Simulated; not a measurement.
Task: Coherent X-ray form factor from a spherical all-electron density. Calculated with a radial shooting solver on a logarithmic mesh with Libxc functionals: scalar-relativistic Kohn-Sham, PBEsol, spin-polarised, spherical densities, finite nucleus; Fermi nuclear charge, rms radius of each element as measured or else 0.836 A^(1/3) + 0.57 fm.

sin(theta)/lambda (1/angstrom)  f0 (electrons)
0.05                                    85.654
0.1                                     84.634
0.15                                    82.993
0.2                                     80.811
0.25                                    78.192
0.3                                     75.249
0.4                                     68.840
0.5                                     62.387
0.6                                     56.431
0.8                                     46.820
1                                       39.962
1.25                                    33.699
1.5                                     28.704
2                                       20.967

The species is in the configuration that NIST lists as its ground one. Which atom or ion scatters so?

Result: The nobelium ion No16+, [Hg] 5f6. Extrapolating in s^2 from the first two rows gives f0(0) = 86.0, near the electron count 86; among species with that count, the fall with angle is slower the higher Z, and the table is that of Z = 102; from so few rows the species is fixed only to a neighbour or two.

The run behind this took 0.32 s of wall time on one thread (processor not recorded).
